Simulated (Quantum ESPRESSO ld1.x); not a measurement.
The numbers below are computed, except where a source is named.
Species: Rn V. Configuration: [Hg] 6p2. Level of theory: scalar-relativistic Kohn-Sham, LDA (Slater exchange, Perdew-Wang correlation), spin-polarised, spherical densities, point nucleus; open shells are filled with parallel spins first (ld1.x of Quantum ESPRESSO 7.5).

Normalised radial functions P(r) = r R(r), r in bohr:

```
   r/bohr * 6s down, o 7s down (the largest magnitude, 0.912, reaches the edge; | marks zero, & curves that meet)
 0.003259                             |o *
 0.004452                             | o*
 0.006082                             | o*
  0.00831                             | o*
  0.01135                             |o*
  0.01551                             o*
  0.02119                            &|
  0.02895                         * o |
  0.03954                        * o  |
  0.05402                         * o |
   0.0738                             o*
   0.1008                             |  o  *
   0.1377                             |  o  *
   0.1882                            &|
   0.2571                    *   o    |
   0.3512                       *  o  |
   0.4798                             |    o   *
   0.6555                             |      o       *
   0.8955                            o*
    1.223         *        o          |
    1.671  *                  o       |
    2.283           *                 |      o
    3.119                       *     |                  o
    4.262                            *|               o
    5.822                             *     o
    7.954                             *o
    10.87                             &
```

6s down: eigenvalue -61.554 eV, 5 radial nodes at r = 0.0173, 0.0702, 0.180, 0.402, 0.900 bohr, <r> = 1.73 bohr, 90 % of the charge inside 2.46 bohr. 7s down (empty): eigenvalue -25.122 eV, 6 radial nodes at r = 0.0173, 0.0702, 0.180, 0.399, 0.871, 2.01 bohr, <r> = 3.54 bohr, 90 % of the charge inside 4.93 bohr.

Cost: the calculation behind this took 1 s of wall time on one thread (processor not recorded).
